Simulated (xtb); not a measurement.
xtb input (GFN1-xTB):

```bash
xtb mol.xyz --gfn 1 --opt tight --chrg 0 --uhf 0
```
mol.xyz:
```
3

Zr    -0.18544821     0.12855980    -0.19408017
O      1.56263140    -0.09477859    -0.41481558
O     -0.63539036    -0.54802043     1.38521642
```

End of the output:

```
         :::::::::::::::::::::::::::::::::::::::::::::::::::::
         ::                     SUMMARY                     ::
         :::::::::::::::::::::::::::::::::::::::::::::::::::::
         :: total energy             -10.771204750176 Eh    ::
         :: gradient norm              0.000173967303 Eh/a0 ::
         :: HOMO-LUMO gap              2.558426622929 eV    ::
         ::.................................................::
         :: SCC energy               -10.839385654287 Eh    ::
         :: -> electrostatic           0.193166994734 Eh    ::
         :: repulsion energy           0.068680187079 Eh    ::
         :: dispersion energy         -0.000499282969 Eh    ::
         :: halogen bond corr.         0.000000000000 Eh    ::
         :: add. restraining           0.000000000000 Eh    ::
         :: total charge              -0.000000000000 e     ::
         :::::::::::::::::::::::::::::::::::::::::::::::::::::

           -------------------------------------------------
          |                Property Printout                |
           -------------------------------------------------

    * Orbital Energies and Occupations

         #    Occupation            Energy/Eh            Energy/eV
      -------------------------------------------------------------
         1        2.0000           -0.7163174             -19.4920
         2        2.0000           -0.7041972             -19.1622
         3        2.0000           -0.4834427             -13.1551
         4        2.0000           -0.4783460             -13.0165
         5        2.0000           -0.4631410             -12.6027
         6        2.0000           -0.4626932             -12.5905
         7        2.0000           -0.4605602             -12.5325
         8        2.0000           -0.4383989             -11.9294 (HOMO)
         9                         -0.3443784              -9.3710 (LUMO)
        10                         -0.3441960              -9.3660
        11                         -0.3083179              -8.3898
        12                         -0.2886514              -7.8546
        13                         -0.2764510              -7.5226
        14                         -0.1474494              -4.0123
        15                         -0.1408356              -3.8323
        16                          0.3142133               8.5502
        17                          0.4396262              11.9628
      -------------------------------------------------------------
                  HL-Gap            0.0940204 Eh            2.5584 eV
             Fermi-level           -0.3913886 Eh          -10.6502 eV

  Mulliken/CM5 charges         n(s)   n(p)   n(d)
     1Zr    1.36145  1.93661   0.375  1.129  1.135
     2O    -0.68073 -0.96831   1.636  5.045  0.000
     3O    -0.68073 -0.96831   1.636  5.045  0.000

Wiberg/Mayer (AO) data.
largest (>0.10) Wiberg bond orders for each atom

 ---------------------------------------------------------------------------
     #   Z sym  total        # sym  WBO       # sym  WBO       # sym  WBO
 ---------------------------------------------------------------------------
     1  40 Zr   4.189 --     3 O    2.095     2 O    2.095
     2   8 O    2.167 --     1 Zr   2.095
     3   8 O    2.167 --     1 Zr   2.095
 ---------------------------------------------------------------------------

Topologies differ in total number of bonds
Writing topology from bond orders to xtbtopo.mol

 dipole moment from electron density (au)
     X       Y       Z
  -1.2248   0.8491  -1.2818  total (Debye):    4.997

           -------------------------------------------------
          |                Geometry Summary                 |
           -------------------------------------------------

      molecular mass/u    :      123.2224514
   center of mass at/Å    :        0.1425980      -0.0988544       0.1492354
  moments of inertia/u·Å² :        0.4035809E+01   0.9410105E+02   0.9813686E+02
Note: The following floating-point exceptions are signalling: IEEE_DENORMAL
normal termination of xtb
rotational constants/cm⁻¹ :        0.4177015E+01   0.1791439E+00   0.1717768E+00

 * 2 selected distances

     #   Z          #   Z                                           value/Å
     1  40 Zr       2   8 O                                       1.7638401 (max)
     1  40 Zr       3   8 O                                       1.7638400 (min)

 * 1 distinct bonds (by element types)

   Z      Z             #   av. dist./Å        max./Å        min./Å
   8 O   40 Zr          2     1.7638400     1.7638401     1.7638400

optimized geometry written to: xtbopt.xyz

           -------------------------------------------------
          | TOTAL ENERGY              -10.771204750176 Eh   |
          | GRADIENT NORM               0.000173967303 Eh/α |
          | HOMO-LUMO GAP               2.558426622929 eV   |
           -------------------------------------------------

------------------------------------------------------------------------
------------------------------------------------------------------------
 total:
 SCF:
 ANC optimizer:
```
